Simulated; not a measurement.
Compare A (`CB1[SiH2]C[SiH2]1`) with its isomer B (`CB[SiH]1C[SiH2]1`).

Gas-phase electronic energies from the program, PBE0-D4/def2-TZVP geometries. CCSD(T)/CBS adds triple-zeta CCSD(T) − MP2 to the extrapolated MP2 energy (def2 sets, frozen cores). Functionals use def2-TZVPP. B3LYP here is the variant with VWN-RPA as its local correlation; programs differ in this. One conformer a species, not always the lowest.

Problem. Which is lower in electronic energy at CCSD(T)/CBS, and by how much? (Estimate.)

Solution. Computed: A, by 2.1 kcal/mol.

Problem. Give E(B) − E(A) in kcal/mol with r2SCAN-D4, B3LYP-D4, CCSD(T)/def2-TZVPP, B3LYP, PBE0-D4, MP2/def2-TZVPP, PBE-D4. (An estimate is asked.)

Solution. The calculation gave: r2SCAN-D4 -0.4, B3LYP-D4 2.8, CCSD(T)/def2-TZVPP 2.0, B3LYP 3.2, PBE0-D4 0.7, MP2/def2-TZVPP -0.5, PBE-D4 -2.6. The order is the other way round with r2SCAN-D4, MP2/def2-TZVPP, PBE-D4.

Largest T1 diagnostic: 0.013.

From PBE to PBE0 (25 % exact exchange), in def2-TZVPP and without D4, E(B) − E(A) moves by +3.2 kcal/mol. In def2-TZVPP, CCSD(T) changes the Hartree–Fock value by −14.8 kcal/mol (the triples alone add −2.9 kcal/mol) and MP2 changes it by −17.4 kcal/mol.

Wall times of runs on species here (14 atoms): PBE-D4/def2-TZVPP single point (2 runs), 3.7 to 5 s each; r2SCAN-D4/def2-TZVPP single point (2 runs), 7 to 9 s each; B3LYP-D4/def2-TZVPP single point (2 runs), 7 to 11 s each; CCSD(T)/def2-TZVPP single point (2 runs), 14 to 16 min each. They ran on 4 threads of Arm Neoverse V1. The hosts were shared, and the program was a development build.
